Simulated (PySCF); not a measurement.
**What settings do to a single point of Eu(mal)3**

The sound run of Eu(mal)3 (singlet in the valence; each metal's 4f electrons, 6 of them, lie in its core potential, out of spins and levels) uses PySCF 2.14.0, RKS PBE0, Eu lcecp-1-SVP with ECP52, O def2-SVP, C def2-SVP, H def2-SVP; non-relativistic Hamiltonian with scalar-relativistic core potentials where named; density fitting; no spin-orbit coupling, grid (50, 194), threshold 1e-8 Eh and 55 cycles, at the relaxed geometry:

```xyz
25

Eu    0.0000    0.0000    0.0000
O     1.8634   -0.6013    1.2569
O     1.8634    0.6014   -1.2569
C     3.1124   -0.5293    1.1084
C     3.1124    0.5293   -1.1084
C     3.7857    0.0000    0.0000
H     3.7360   -0.9252    1.9357
H     3.7360    0.9252   -1.9357
H     4.8764    0.0000    0.0000
O    -0.4109    1.9144    1.2569
O    -1.4525    1.3130   -1.2569
C    -1.0978    2.9601    1.1084
C    -2.0146    2.4308   -1.1084
C    -1.8929    3.2785    0.0000
H    -1.0668    3.6981    1.9357
H    -2.6693    2.7729   -1.9357
H    -2.4382    4.2231    0.0000
O    -1.4525   -1.3131    1.2569
O    -0.4109   -1.9144   -1.2569
C    -2.0146   -2.4308    1.1084
C    -1.0978   -2.9601   -1.1084
C    -1.8928   -3.2785    0.0000
H    -2.6693   -2.7729    1.9357
H    -1.0667   -3.6981   -1.9357
H    -2.4382   -4.2231    0.0000
```

There Eu1 has a Mulliken charge of 1.35 e and the dipole about the centre of mass is 0.00 D. Each run below changes one thing and starts from free metal ions and neutral atoms unless it says otherwise; with 55 cycles, smearing, a level shift and second-order steps follow where DIIS fails, and their cycles count. Energy shifts count from the sound run. On f atoms grids over 110 angular points are at least (60, 302).

```
                                          change  outcome  cycles  energy shift (eV)  largest force component (eV/Å)  charge on Eu1 (e)  dipole about the centre of mass (D)
charge changed by +1, spin kept, limit 88 cycles  refused       –                  –                               –                  –                                    –
```

Q: One further run converged with energy shift (eV) -25.13, largest force component (eV/Å) 31.95, charge on Eu1 (e) 1.44, dipole about the centre of mass (D) 0.06. Which change was it?
A. start from a density of up to 30 smeared cycles (not counted)
B. grid (10, 14)
C. threshold 0.0001

A: B.

Q: And the other changes listed?

A: 
| change | outcome | cycles | energy shift (eV) | largest force component (eV/Å) | charge on Eu1 (e) | dipole about the centre of mass (D) |
| --- | --- | --- | --- | --- | --- | --- |
| threshold 0.0001 | converged | 6 | 0.0001 | 0.02 | 1.35 | 0.00 |
| start from a density of up to 30 smeared cycles (not counted) | converged | 6 | 0.0000 | 0.01 | 1.35 | 0.00 |

Unsound on purpose, so not properties of the compound: grid (10, 14).

Forces carry noise of the integration grid, about 0.01 to 0.03 eV/Å.

An lcecp potential fixes the number of 4f electrons, so in runs with it no electron can move into or out of that shell.

Run times: 5 of the runs behind this (PySCF; inputs of 25 atoms) needed 22 s to 7.6 min of wall time each (median 26 s), on 8 threads of Arm Neoverse V1. The hosts were shared with other jobs, which can slow a run.
